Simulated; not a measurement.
**Counterpoise correction, worked out**

The pair of H₂Te (SMILES [TeH2], atoms 1–3) and OCS (SMILES O=C=S, atoms 4–6), both closed shells, in one local arrangement (a lower one may exist), relaxed at PBE0-D4/def2-TZVP:

```csv
atom,x (Å),y (Å),z (Å)
Te1,0.3022,-0.9857,-1.5947
H2,0.9823,-0.2923,-2.9360
H3,-0.9631,0.0785,-1.6706
O4,-1.0880,-0.3461,1.6939
C5,-0.2089,0.3223,2.0278
S6,0.9755,1.2234,2.4796
```

Computed with an electronic-structure code (basis: def2-TZVPPD); correlated methods freeze the cores. Filled d shells of the heavier atoms are correlated. Core potentials replace the inner electrons of the atoms past krypton. The def2 sets are not built for correlating such inner shells, so the correlated values are less sure here.

MP2 total energies in eV:

| system | geometry | basis functions | energy |
| --- | --- | --- | --- |
| pair | pair | all | -21211.91085 |
| H₂Te | as in the pair | all (partner as ghosts) | -7309.90354 |
| OCS | as in the pair | all (partner as ghosts) | -13901.94373 |
| H₂Te | as in the pair | its own | -7309.88328 |
| OCS | as in the pair | its own | -13901.93850 |
| H₂Te | free (PBE0-D4 minimum) | its own | -7309.88326 |
| OCS | free (PBE0-D4 minimum) | its own | -13901.93712 |

(1) Work out the interaction energy with and without the counterpoise correction, the superposition error, and the binding energy from the relaxed fragments.

The T1 diagnostic stays at or below 0.021.

## Answers

(1) Without correction: -21211.91085 − (-7309.88328) − (-13901.93850) = -0.08907 eV.
With correction (each fragment in the whole basis): -21211.91085 − (-7309.90354) − (-13901.94373) = -0.06358 eV = -1.47 kcal/mol.
The superposition error is the difference, 0.02549 eV, 29 % of the uncorrected value: each fragment borrows its partner's functions.
Deformation from the free shapes: -0.00002 eV for H₂Te and -0.00138 eV for OCS (a small negative value is possible, since the free shapes are minima of another method).
Binding energy from relaxed fragments: -0.06358 + (-0.00002) + (-0.00138) = -0.06498 eV = -1.50 kcal/mol (electronic, without zero-point energy; negative means bound). For comparison, the corrected interaction energy by CCSD(T) at an estimated basis limit (MP2 extrapolated from triple and quadruple zeta, plus CCSD(T) − MP2 in triple zeta) is -0.061 eV.

For scale, one of the runs: CCSD(T)/def2-TZVPPD, 221 basis functions, launched by `dft run in.yaml --threads 4 --pin off --events-out ev --progress --plain --max-ram 9574MiB`. The run took 28 s on 4 CPU threads of an Intel Xeon 6975P-C (shared host), with 4.1 GiB of host memory at its peak.
